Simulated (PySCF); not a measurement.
The dipole of `C[S](C)->[Zn]([Br])([Br])<-[S](C)C` (ZnBr2(SMe2)2) from its density and from atomic charges.

Coordinates (PBE0-D3(BJ)/def2-SVP, Å) and charges (e) from the PBE0/pcSseg-1 (pcSseg-2 on Zn) density (PySCF):

```
atom       x       y       z  Mulliken      IAO  Hirshfeld  ESP-fitted
 Zn1   0.680  -0.091   0.587   +0.5884  +1.2948    +0.2798     +0.2725
 Br2   0.368   0.121   2.891   -0.4764  -0.7323    -0.3227     -0.3580
 Br3   2.640  -0.479  -0.635   -0.4790  -0.7352    -0.3117     -0.3602
  S4  -0.167   1.997  -0.405   -0.0825  +0.0863    +0.1066     +0.0103
  C5   1.251   2.959   0.173   -0.3781  -0.5053    -0.1095     -0.4919
  C6  -1.437   2.501   0.773   -0.3705  -0.5075    -0.1140     -0.3510
  H7   1.398   2.796   1.250   +0.1676  +0.1679    +0.0478     +0.1932
  H8   1.099   4.024  -0.049   +0.1624  +0.1579    +0.0533     +0.2067
  H9   2.124   2.577  -0.374   +0.1829  +0.1849    +0.0485     +0.1946
 H10  -1.119   2.251   1.796   +0.1789  +0.1726    +0.0332     +0.1331
 H11  -1.642   3.575   0.662   +0.1576  +0.1569    +0.0528     +0.1605
 H12  -2.343   1.931   0.527   +0.1634  +0.1707    +0.0563     +0.1670
 S13  -0.862  -1.847  -0.176   -0.0759  +0.0900    +0.1081     +0.0324
 C14   0.113  -3.182   0.555   -0.3802  -0.5057    -0.1083     -0.5886
 C15  -0.416  -2.008  -1.918   -0.3727  -0.5073    -0.1140     -0.3707
 H16   1.164  -3.089   0.244   +0.1711  +0.1698    +0.0444     +0.2162
 H17  -0.302  -4.156   0.260   +0.1629  +0.1584    +0.0538     +0.2324
 H18   0.042  -3.059   1.644   +0.1789  +0.1826    +0.0550     +0.2254
 H19   0.672  -1.890  -2.038   +0.1785  +0.1726    +0.0326     +0.1383
 H20  -0.762  -2.978  -2.301   +0.1581  +0.1573    +0.0532     +0.1725
 H21  -0.931  -1.200  -2.455   +0.1646  +0.1705    +0.0552     +0.1652
```

Task: Compute μ = Σ q r for each scheme (1 e·Å = 4.803 D) and compare with the dipole of the full density.

Result: The full density gives (-3.91, 0.56, -2.97) D, 4.94 D in size; dipole vectors point from the negative to the positive end.

| scheme | μx | μy | μz | size (D) | share of the full size (%) | angle to the full dipole (°) |
| --- | --- | --- | --- | --- | --- | --- |
| Mulliken | -3.97 | 0.59 | -3.06 | 5.05 | 102 | 1 |
| IAO | -5.89 | 0.65 | -4.04 | 7.17 | 145 | 3 |
| Hirshfeld | -4.13 | 0.44 | -3.01 | 5.13 | 104 | 2 |
| ESP-fitted | -4.06 | 0.59 | -3.06 | 5.11 | 103 | 0 |

Task: Which set comes closest?

Result: Length of the difference vector: Mulliken 0.11 D, ESP-fitted 0.17 D, Hirshfeld 0.25 D, IAO 2.25 D. Closest: Mulliken. The schemes that divide the density aren't constrained to reproduce the dipole.

Task: What is left for the Hirshfeld atoms' own dipoles?

Result: The Hirshfeld atoms' densities add up to the full density, so μ = Σ q r + Σ (atomic dipoles). The atomic dipoles sum to (-3.91, 0.56, -2.97) − (-4.13, 0.44, -3.01) = (0.22, 0.12, 0.04) D, 0.25 D in size.

Task: With the origin at the mean of the coordinates, (0.075, 0.036, 0.048) Å, which are the largest single terms, by size, of the Hirshfeld dipole along the direction of the full one?

Result: Br2 +2.99, Br3 +2.52, Zn1 -1.10, C15 -0.73, H21 +0.57 D; all 21 atoms together +5.13 D. The single terms depend on the origin, their sum doesn't.

Task: Give the size of the full dipole in other units.

Result: 4.94 D = 1.945 au = 1.029 e·Å = 16.49 × 10⁻³⁰ C·m.

Geometry: PBE0-D3(BJ)/def2-SVP; no solvent, vibrations or thermal averaging. The calculation is non-relativistic, for bromine too.

The PBE0/pcSseg-1 Zn:pcSseg-2 NMR shielding run behind this (21 atoms in its input) needed 96 s of wall time on 2 threads of Intel Xeon Platinum 8488C, with a peak memory of 2.9 GiB. The host was shared with other jobs, which can slow a run.
